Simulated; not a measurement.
Reactions of `CC(N)[SiH2]F`.

Gas-phase electronic energies from the program, PBE0-D4/def2-TZVP geometries. CCSD(T)/CBS is the MP2 limit (def2-TZVPP, def2-QZVPP) plus CCSD(T) − MP2 in def2-TZVPP, frozen cores. This one scheme is used for every species. One conformer a species, not always the lowest.

(1) Order these by ΔE at CCSD(T)/CBS, lowest first. (Estimate.)
A. `CC(N)[SiH2]F` + H₂S → `CC(S)[SiH2]F` + NH₃
B. `CC(N)[SiH2]F` + NH₃ → `CC(N)[SiH2]N` + H–F
C. `CC(N)[SiH2]F` → `NCC[SiH2]F`
D. `CC(N)[SiH2]F` + CH₃NH₂ → `N[SiH2]F` + `CC(C)N`
E. `CC(N)[SiH2]F` + NH₃ → `N[SiH2]F` + `CCN`
F. `CC(N)[SiH2]F` + `CCF` → `CC(F)[SiH2]F` + `CCN`
G. `CC(N)[SiH2]F` → `CC(N)F` + `[SiH2]`
H. `CC(N)[SiH2]F` + `[SiH3]N[SiH3]` → `F[SiH2]N([SiH3])[SiH3]` + `CCN`

Largest T1 diagnostic: 0.014, for `[SiH2]`.

## Answers

(1) D (-1.46 eV), H (-0.97 eV), E (-0.86 eV), A (-0.45 eV), C (-0.12 eV), F (+0.12 eV), B (+0.86 eV), G (+3.98 eV).

Wall times of runs on species here: PBE0-D4/def2-TZVP vibrational analysis (15 runs), 0.9 s to 3.6 min each. They ran on 2 to 4 threads of various AMD EPYC, Arm Neoverse and Intel Xeon processors (where recorded). Some shared hosts; development build.
